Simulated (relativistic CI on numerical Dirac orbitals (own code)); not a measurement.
**Level scheme of Er⁵³⁺**

Method of calculation: Dirac-Coulomb-Breit CI, orbitals from a KLI potential per configuration, a model potential for QED, unscaled Slater integrals (own radial code, finite nucleus).

CI space (outside the closed core [Ne]): 3s2.3p3, 3s.3p4, 3s2.3p2.3d, 3p5, 3s.3p3.3d, 3p4.3d, 3s.3p2.3d2, 3s2.3p.3d.4p, 3p4.4s, 3s.3p2.3d.4s, 3s2.3p2.4s, 3p4.4p, 3s2.3p2.4p, 3s2.3p2.4d, 3p3.3d.4p, 3s.3p3.4s, 3s2.3p2.4f, 3s.3p3.4p, 3s.3p3.4d, 3s.3p3.4f, 3s2.3p2.5s, 3s2.3p2.5p, 3s2.3p.4s.4p, 3s2.3p2.5d, 3s2.3p2.5f, 3s2.3p2.5g, 3s.3p2.4s2, 3s.3p3.5s, 3s2.3p.3d2, 3s2.3d3, 3s.3p.3d3, 3s2.3d2.4s, 3s2.3d2.4p, 3s2.3d2.4d, 3p3.3d2, 3p2.3d3, 3p2.3d2.4s, 3p2.3d2.4p, 3p2.3d2.4d, 3s2.3p.3d.4s, 3s.3p.3d2.4s, 3s2.3d.4s2, 3s2.3d.4s.4p, 3s2.3d.4s.4d, 3s.3p2.3d.4p, 3s.3p.3d2.4p, 3s.3p.3d.4s.4p, 3s.3p.3d.4p2, 3s.3p.3d.4p.4d, 3p3.3d.4s, 3p2.3d.4s2, 3p2.3d.4s.4p, 3p2.3d.4s.4d, 3s2.3p.4s2, 3s.3p.3d.4s2, 3s2.4s2.4p, 3s2.4s2.4d, 3s2.3p.4p2, 3s2.3d.4p2, 3s2.4s.4p2, 3s2.4p3, 3s2.4p2.4d, 3s.3p2.4s.4p, 3s.3p.4s2.4p, 3s.3p.4s.4p2, 3s.3p.4s.4p.4d. Double excitations out of closed p, d and f shells are left out; levels of such configurations are missing from the list, as are those of other unlisted configurations, and high levels can miss mixing partners. These lack a partner that the ground configuration has and come out too high: 3s2.3p2.4f, 3s.3p3.4d, 3s.3p3.4f, 3s2.3p2.5s, 3s2.3p2.5p.

The lowest level is 3s2.3p3 2P°_3/2, with 47 % of that term; Hund's rules for 3s2.3p3 give 4S° with J = 3/2, of which the calculation keeps J, while another term leads.

```csv
No.,Configuration,Term,J,E (10³ cm⁻¹),%,Landé g,Lifetime (s)
1,3s2.3p3,2P°,3/2,0.0,47,1.351,
2,3p2(1S).3d,2D,3/2,1662.5,40,0.778,1.07e-10
3,3s2.3p3,4S°,3/2,1812.9,54,1.452,8.93e-09
4,3s2.3p3,2D°,5/2,1900.8,99,1.188,4.51e-08
5,3s2.3p3,2P°,1/2,2013.3,99,0.651,1.44e-08
6,3p2(1S).3d,2D,5/2,2191.6,31,1.202,6.92e-12
7,3s.3p4(3P),4P,5/2,3046.2,66,1.459,5.01e-12
8,3s.3p4(3P),2P,3/2,3268.8,32,1.147,1.93e-12
9,3s.3p4(1S),2S,1/2,3276.1,53,2.081,2.70e-12
10,3p2(3P).3d,4F,5/2,3459.4,46,0.956,1.60e-10
11,3p2(3P).3d,4D,1/2,3481.1,80,0.208,1.16e-10
12,3p2(3P).3d,4F,3/2,3481.4,33,0.908,6.96e-12
13,3p2(1D).3d,2G,7/2,3550.3,50,1.032,1.98e-09
14,3p2(3P).3d,2D,5/2,3768.7,35,1.175,5.58e-13
15,3p2(1D).3d,2P,1/2,3839.1,38,1.672,4.31e-13
16,3s2.3p3,2P°,3/2,3839.5,51,1.300,3.19e-09
17,3p2(1D).3d,2D,3/2,3839.7,26,1.229,3.11e-13
18,3p2(3P).3d,4D,7/2,3900.9,47,1.303,1.31e-09
19,3p2(3P).3d,2P,3/2,3982.5,44,1.348,8.38e-12
20,3p2(1D).3d,2G,9/2,3997.7,61,1.186,5.99e-07
21,3p2(3P).3d,2F,5/2,4011.8,35,1.127,8.79e-12
22,3p2(1D).3d,2F,7/2,4178.5,58,1.116,3.04e-12
23,3p2(1D).3d,2D,5/2,4178.9,41,1.261,1.78e-12
24,3p2(3P).3d,2D,3/2,4242.7,62,0.929,3.77e-12
25,3p2(3P).3d,2P,1/2,4271.3,54,1.232,2.65e-12
26,3s.3p3(2P°)<3P°>.3d,4D°,5/2,4670.8,29,1.271,3.16e-11
27,3s.3p3(2P°)<3P°>.3d,4D°,3/2,4687.3,26,1.277,1.65e-11
28,3s.3p3(2P°)<3P°>.3d,4P°,1/2,4700.9,44,2.434,3.33e-11
29,3s.3p3(2P°)<3P°>.3d,4F°,7/2,4743.8,24,1.269,3.31e-11
30,3s.3p3(2P°)<1P°>.3d,2D°,3/2,4880.6,25,0.999,2.74e-12
```

Energies count from the lowest computed level; ° marks odd parity; lifetimes are radiative, by E1, M1, E2, M2, E3 decay to levels of this space only. Percentages are summed over parent terms; the parents shown are those of the largest component, closed shells are left out there, and <> holds an intermediate term.

The mean weight of the leading LS term, summed over parents, in these 30 levels is 48 %, and that of the leading jj configuration (from the same eigenvectors) 93 %, so jj coupling describes them better and the LS labels are nominal.

At this charge energies of transitions that change n are usually good to better than 1 %, and those within a shell (Δn = 0) to a few per cent.

LS names give the leading component of a level, which can be under half, so a name can repeat, a term be missing and a line seem to break the LS rules.

The run behind this needed 9 s of wall time on one thread of Arm Neoverse V2. The host was shared with other jobs.
